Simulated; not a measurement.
Reaction (substitution at a C–C bond): `O=C/C(F)=C/F` + `NC(F)[SiH3]` → `O=CNC(F)[SiH3]` + `F/C=C/F`

Program: an electronic-structure code. Geometries: PBE0-D4/def2-TZVP. ΔE: electronic, gas phase. CBS: MP2 limit from def2 TZ/QZ plus the TZ coupled-cluster correction, frozen cores. Double bonds are as drawn, so ΔE can hold a change between cis and trans. Functionals use def2-TZVPP. B3LYP here is the variant with VWN-RPA as its local correlation; programs differ in this. One conformer a species, not always the lowest.

Problem. Is it downhill or uphill in electronic energy at CCSD(T)/CBS, and by how much? (Estimate.)

Solution. The program gave: Downhill: ΔE = -7.3 kcal/mol.

Problem. What do these levels give: r2SCAN-D4, B3LYP-D4, r2SCAN, B3LYP, MP2/def2-TZVPP, CCSD/def2-TZVPP? (Estimate.)

Solution. The program gave: r2SCAN-D4 -7.0, B3LYP-D4 -7.7, r2SCAN -6.9, B3LYP -7.5, MP2/def2-TZVPP -7.5, CCSD/def2-TZVPP -7.6 kcal/mol.

Largest T1 diagnostic among the species: 0.015.

In def2-TZVPP, CCSD(T) changes the Hartree–Fock value by +1.6 kcal/mol (the triples alone add +0.3 kcal/mol) and MP2 changes it by +1.4 kcal/mol. From PBE to PBE0 (25 % exact exchange), in def2-TZVPP and without D4, ΔE moves by −0.7 kcal/mol.

Wall-clock times of runs on species here (6 to 12 atoms): PBE0-D4/def2-TZVPP single point (4 runs), 0.65 to 4.2 s each; CCSD(T)/def2-TZVPP single point (4 runs), 8 s to 5.6 min each. They ran on 2 to 4 threads of various Arm Neoverse and Intel Xeon processors. The hosts were shared with other jobs. The program was a development build.
